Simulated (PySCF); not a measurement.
# A survey of $^{29}$Si NMR shifts

Rapidly exchanging positions averaged, single conformer, no relativistic terms, in vacuum. GFN2-xTB geometry; PBE0/pcSseg-1 with gauge-including orbitals; PySCF 2.14.0 with density-fitted response routines.

Shieldings were converted by a linear fit to measured shifts: $^{29}$Si (scatter 8.9 ppm rms, 25.8 ppm with the 6 outliers that the fit left out vs TMS, solution or neat liquid). Occasional misses reach two or three times the rms, and more in compound classes unlike the fitted ones.

Problem. Give the $^{29}$Si shifts of `CO[SiH3]`, `CC#C[SiH2]/C=C\[Si@@H](Cl)OC`, `C#C[C@@H]1CC[Si@@](Cl)(O[SiH3])C1`, `C#C[C@@H]1CC[Si@](Cl)(O[SiH3])C1`.

Solution. 
```tsv
compound	environment	δ (ppm)
CO[SiH3]	silicon bonded to O, 3 H	-36.2
[CH3:1][C:2]#[C:3][SiH2:4]/[CH:5]=[CH:6]\[Si@@H:7]([Cl:8])[O:9][CH3:10]	Si7: silicon bonded to C, Cl, O, H	-22.3
[CH3:1][C:2]#[C:3][SiH2:4]/[CH:5]=[CH:6]\[Si@@H:7]([Cl:8])[O:9][CH3:10]	Si4: silicon bonded to 2 C, 2 H	-72.5
[CH:1]#[C:2][C@@H:3]1[CH2:4][CH2:5][Si@@:6]([Cl:7])([O:8][SiH3:9])[CH2:10]1	Si6: silicon bonded to 2 C, Cl, O, in a 5-membered ring	11.8
[CH:1]#[C:2][C@@H:3]1[CH2:4][CH2:5][Si@@:6]([Cl:7])([O:8][SiH3:9])[CH2:10]1	Si9: silicon bonded to O, 3 H	-42.2
[CH:1]#[C:2][C@@H:3]1[CH2:4][CH2:5][Si@:6]([Cl:7])([O:8][SiH3:9])[CH2:10]1	Si6: silicon bonded to 2 C, Cl, O, in a 5-membered ring	11.1
[CH:1]#[C:2][C@@H:3]1[CH2:4][CH2:5][Si@:6]([Cl:7])([O:8][SiH3:9])[CH2:10]1	Si9: silicon bonded to O, 3 H	-41.7
```

Problem. Match the shifts -2.4, -11.8, -41.4, -49.5, -58.4, -78.9 ppm to `C=CO[SiH2]CC(=O)N(C)C`, `C=NC(=C)O[SiH2]C1CCC1`, `CO[Si]1(C)C=CC=C1`, `CCc1coc([SiH3])c1`, `C=C[C@@H]([SiH3])CS(=O)(=O)Cl`, `C=C[C@H](O[SiH2]C#N)C(C)C`.

Solution. -2.4: CO[Si]1(C)C=CC=C1 (silicon bonded to 3 C, O, in a 5-membered ring); -11.8: C=NC(=C)O[SiH2]C1CCC1 (silicon bonded to C, O, 2 H); -41.4: C=CO[SiH2]CC(=O)N(C)C (silicon bonded to C, O, 2 H); -49.5: C=C[C@@H]([SiH3])CS(=O)(=O)Cl (silicon bonded to C, 3 H); -58.4: C=C[C@H](O[SiH2]C#N)C(C)C (silicon bonded to C, O, 2 H); -78.9: CCc1coc([SiH3])c1 (silicon bonded to C, 3 H).

Cost: 10 timed runs behind this (PBE0/pcSseg-1 NMR shielding; inputs of 9 to 23 atoms) needed 4.3 s to 2.1 min of wall time each (median 71 s), on one thread of various Arm Neoverse and Intel Xeon processors (where recorded). Some hosts were shared, so the times are rough.
